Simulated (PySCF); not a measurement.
Input for PySCF:
```python
from pyscf import gto, scf

mol = gto.M(
    atom='''
O    -1.66755329   -0.71114409   -1.20040787
Si   -0.47124130   -0.47455418    0.05451016
Cl   -0.66476911   -1.41719625    1.78130996
Br    1.42282920   -0.81561365   -0.95009510
Br   -0.40137696    1.80543313    0.48461477
H    -2.58994781   -0.56865133   -0.88486163
''',
    basis='sto-3g',
    verbose=4,
)

mf = scf.RHF(mol)
mf.kernel()
g = mf.nuc_grad_method()
grad = g.kernel()
```

Question: What dipole moment does PySCF with HF/STO-3G, gradient give?

Answer: 2.24 D

Question: Give the nuclear repulsion energy at the level HF/STO-3G, gradient.

Answer: 829.7368 Eh

Question: What Mulliken (on the basis functions themselves) charges in atom order does HF/STO-3G, gradient give?

Answer: O1 -0.40, Si2 0.92, Cl3 -0.33, Br4 -0.16, Br5 -0.22, H6 0.19

Question: What is the computed HOMO energy (HF/STO-3G, gradient)?

Answer: -8.76 eV

Question: What number of basis functions does HF/STO-3G, gradient give?

Answer: 60
